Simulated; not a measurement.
Md3+, configuration [Rn] 5f10 7s2 (not the ground configuration). All-electron calculation, scalar-relativistic Kohn-Sham, PBE, spin-polarised, spherical densities, point nucleus; open shells are filled with parallel spins first (spin-orbit coupling, left out, can overturn this in heavy ions). Program: a radial shooting solver on a logarithmic mesh with Libxc functionals.

Local quantities along the radius. ELF = 1/(1 + alpha^2) is the electron localisation function; alpha = (tau - tau_W)/tau_unif compares the Pauli kinetic energy density with that of the uniform gas (summed over spins). tau is taken from the large components.

r (bohr)     ELF    alpha
0.0007934  1.000  0.01661
0.001084   1.000  0.02008
0.001469   0.999  0.02512
0.002007   0.999  0.03330
0.00272    0.998  0.04687
0.003716   0.995  0.07272
0.005076   0.984   0.1263
0.00688    0.943   0.2448
0.009399   0.777   0.5357
0.01284    0.453    1.099
0.0174     0.338    1.400
0.02377    0.534   0.9336
0.03248    0.739   0.5950
0.04402    0.669   0.7042
0.06013    0.373    1.297
0.0815     0.486    1.029
0.1113     0.701   0.6536
0.1521     0.416    1.184
0.2061     0.448    1.111
0.2816     0.712   0.6365
0.3847     0.396    1.234
0.5214     0.452    1.101
0.7123     0.614   0.7935
0.9732     0.460    1.083
1.319      0.511   0.9775
1.802      0.355    1.347
2.442      0.235    1.803
3.336      0.684   0.6794
4.558      0.947   0.2376
6.177      0.978   0.1512

On this mesh the ELF has minima near r = 0.017, 0.070, 0.18, 0.45, 0.97, 2.4 bohr, which separate the shells, and maxima near 0.038 (0.74), 0.11 (0.70), 0.28 (0.71), 0.61 (0.62), 1.3 (0.51).

Run time: the calculation behind this took 0.59 s of wall time on one thread of Intel Xeon Platinum 8259CL. The host was shared with other jobs, which can slow a run.
